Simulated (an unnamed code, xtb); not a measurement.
One start, two levels: C3H8Ga2, drawn as C[CH2][GaH][C][GaH2].

```xyz
13

C      0.0330    -1.1850     0.3813
Ga     0.9103     0.4624    -0.0475
C     -0.0184     2.2287    -0.2423
Ga    -0.7758     2.4461    -1.9369
C      0.1722    -1.6471     1.8155
H     -1.0717    -1.1388     0.2043
H      0.4221    -2.0251    -0.2433
H      2.1611     0.4053    -1.1740
H     -2.3295     2.9754    -2.0451
H      0.0084     2.8786    -3.1825
H     -0.3538    -2.6339     1.8671
H      1.2166    -1.8225     2.1165
H     -0.3745    -0.9439     2.4869
```
Charge 0, spin multiplicity 1.

With GFN2-xTB (xtb 6.7.1) the first stationary point (very flat minimum (lowest mode 10 cm⁻¹; its symmetry is not resolved)) lies 79.5 kcal/mol below the start; it rearranges (lost Ga2–H8; formed C3–H8), SMILES C[CH2][Ga][CH][GaH2]; point group C1.

Task: What does PBE0/def2-TZVP, restricted in the unnamed code give from the same start?

Result: A different structure: the first stationary point (very flat minimum (lowest mode 19 cm⁻¹; its symmetry is not resolved)) lies 23.1 kcal/mol below the start; the intended bonds are there; point group C1.
Distances (Å): C1–Ga2 1.984, C1–C5 1.524, C1–H6 1.092, C1–H7 1.095, Ga2–C3 1.874, Ga2–H8 1.568, C3–Ga4 1.869, Ga4–H9 1.562, Ga4–H10 1.560, C5–H11 1.095, C5–H12 1.093, C5–H13 1.093; angles (°): Ga2–C1–C5 113.4, Ga2–C1–H6 109.0, Ga2–C1–H7 105.7, C5–C1–H6 111.3, C5–C1–H7 110.6, H6–C1–H7 106.5, C1–Ga2–C3 121.6, C1–Ga2–H8 122.4, C3–Ga2–H8 116.0, Ga2–C3–Ga4 179.0, C3–Ga4–H9 117.4, C3–Ga4–H10 118.8, H9–Ga4–H10 123.8, C1–C5–H11 111.2 (the first ones only). The multiplicity was held at 1; other spin states were not compared, and one may lie lower.
PBE0: Another start of this set ends 83.7 kcal/mol lower at this level ([CH2]1[CH2][GaH][CH2][GaH]1; C1). Bonds are judged by distance (1.2 times the sum of covalent radii, 1.32 for bridging hydrogen, 1.5 where pieces are held stiffly; atoms across a flat four-ring of two O, N, S or halogen bridges, and doubly bridged s-block atoms, are not joined).
